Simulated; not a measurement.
Ionisation ladder of chlorine, from Cl to Cl16+. Each ion is in the ground configuration listed by NIST, and IE = E(next ion) - E(this ion), with E = 0 for the bare nucleus. Method: scalar-relativistic Kohn-Sham, LDA (Slater exchange, VWN5 correlation), spin-polarised, spherical densities, finite nucleus; open shells are filled with parallel spins first; Fermi nuclear charge, rms radius 3.3654 fm; computed with a radial shooting solver on a logarithmic mesh with Libxc functionals.

| species | configuration | E (hartree) | IE, Delta-SCF (eV) | <r> HOMO (bohr) | IE, NIST (eV) | kind | error (eV) |
|---|---|---|---|---|---|---|---|
| Cl | [Ne] 3s2 3p5 | -460.12982 | 13.234 | 1.86 | 12.968 | exp. | +0.266 |
| Cl+ | [Ne] 3s2 3p4 | -459.64348 | 23.946 | 1.73 | 23.814 | exp. | +0.132 |
| Cl2+ | [Ne] 3s2 3p3 | -458.76348 | 39.591 | 1.59 | 39.8 | semi-emp. | -0.209 |
| Cl3+ | [Ne] 3s2 3p2 | -457.30855 | 53.303 | 1.51 | 53.2 | semi-emp. | +0.063 |
| Cl4+ | [Ne] 3s2 3p1 | -455.34971 | 67.693 | 1.44 | 67.7 | semi-emp. | +0.013 |
| Cl5+ | [Ne] 3s2 | -452.86206 | 96.976 | 1.31 | 96.94 | semi-emp. | +0.036 |
| Cl6+ | [Ne] 3s1 | -449.29825 | 114.91 | 1.26 | 114.20 | exp. | +0.7 |
| Cl7+ | [Ne] | -445.07555 | 348.81 | 0.400 | 348.31 | exp. | +0.5 |
| Cl8+ | [He] 2s2 2p5 | -432.25693 | 401.37 | 0.388 | 400.85 | exp. | +0.5 |
| Cl9+ | [He] 2s2 2p4 | -417.50673 | 455.06 | 0.376 | 456.7 | semi-emp. | -1.6 |
| Cl10+ | [He] 2s2 2p3 | -400.78355 | 531.31 | 0.361 | 530.0 | semi-emp. | +1.3 |
| Cl11+ | [He] 2s2 2p2 | -381.25816 | 592.82 | 0.351 | 591.6 | semi-emp. | +1.2 |
| Cl12+ | [He] 2s2 2p1 | -359.47239 | 655.09 | 0.342 | 656.3 | semi-emp. | -1.2 |
| Cl13+ | [He] 2s2 | -335.39815 | 745.68 | 0.386 | 750.2 | semi-emp. | -4.6 |
| Cl14+ | [He] 2s1 | -307.99507 | 808.02 | 0.379 | 809.20 | theory | -1.2 |
| Cl15+ | [He] | -278.30103 | 3644.7 | 0.0901 | 3658.3 | theory | -13.6 |
| Cl16+ | 1s1 | -144.35971 | 3928.2 | 0.0881 | 3946.3 | theory | -18.1 |

Reference values: NIST Atomic Spectra Database (exp. = measured, semi-emp. = semi-empirical, theory = theoretical value adopted there). Errors are taken from the NIST values before rounding. The ionisation energy per charge of the ion left behind rises most, in proportion, at Cl15+ ([He]), from 53.868 to 227.80 eV. Against the entries that are not theoretical the mean signed error is +0.2 % and the largest +2.1 %. Open shells are spherical and high-spin; term and fine-structure splittings are not resolved.

Time and hardware: 17 timed runs behind this took 0.01 to 0.1 s of wall time each (median 0.08 s), on one thread (processor not recorded).
